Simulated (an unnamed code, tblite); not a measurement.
Cost and result up the ladder for [CpRu(CO)2]2 bridged (C14H10O4Ru2) (30 atoms). Total charge 0; singlet. Geometry: PBE-D4/def2-SVP.

Cartesian coordinates in Å:
```
Ru 0.011 -0.620 -1.208
C -1.115 -1.968 -0.641
O -1.828 -2.835 -0.312
C 1.191 -0.817 0.431
O 2.132 -1.463 0.771
Ru -0.012 0.620 1.207
C 1.117 1.967 0.642
O 1.831 2.833 0.313
C -1.192 0.818 -0.432
O -2.132 1.465 -0.772
C 1.326 0.704 -2.589
C 0.037 0.548 -3.205
C -0.170 -0.843 -3.446
C 1.018 -1.555 -3.007
C 1.939 -0.592 -2.498
C -0.941 1.562 3.040
C -1.925 0.673 2.513
C -1.394 -0.661 2.565
C -0.094 -0.602 3.175
C 0.202 0.766 3.453
H 1.776 1.652 -2.269
H -0.682 1.351 -3.409
H -1.052 -1.295 -3.915
H 1.186 -2.636 -3.083
H 2.924 -0.810 -2.068
H -1.041 2.648 3.148
H -2.897 0.964 2.096
H -1.903 -1.570 2.223
H 0.575 -1.453 3.351
H 1.114 1.148 3.927
```

The unnamed code on 2 threads of AMD EPYC 7R13 on a shared host and a share (18 GiB) of an NVIDIA H100 80GB HBM3; xTB runs through tblite. Times are rough, summed over both states, and most runs start from the orbitals of an earlier one. No level here is sound enough to serve as a yardstick. The other state is a doublet.

In the def2 sets Ru takes a core potential; there is no spin–orbit coupling. The xTB rows come from tblite. Single mean-field runs in def2-TZVP are fitted with def2-universal-jkfit.

Run but left out: HF/def2-TZVP (singlet: restricted singlet, unstable in another Hartree–Fock run and untested here).

Raw xTB energies of ions are shifted by several eV.

```
                          level  functions  wall time
                       GFN1-xTB        110          –
                       GFN2-xTB        100          –
               PBE-D4/def2-TZVP        698       11 s
PBE0-D4/def2-TZVP (with forces)        698       18 s
```

(1) Estimate what each level gives for the vertical IE (eV).

## Answers

(1) 
| level | vertical IE (eV) | remarks |
| --- | --- | --- |
| GFN1-xTB | 13.14 | – |
| GFN2-xTB | 12.18 | – |
| PBE-D4/def2-TZVP | 6.91 | restricted SCF unstable in HF (singlet) |
| PBE0-D4/def2-TZVP (with forces) | 7.03 | restricted SCF unstable in HF (singlet) |
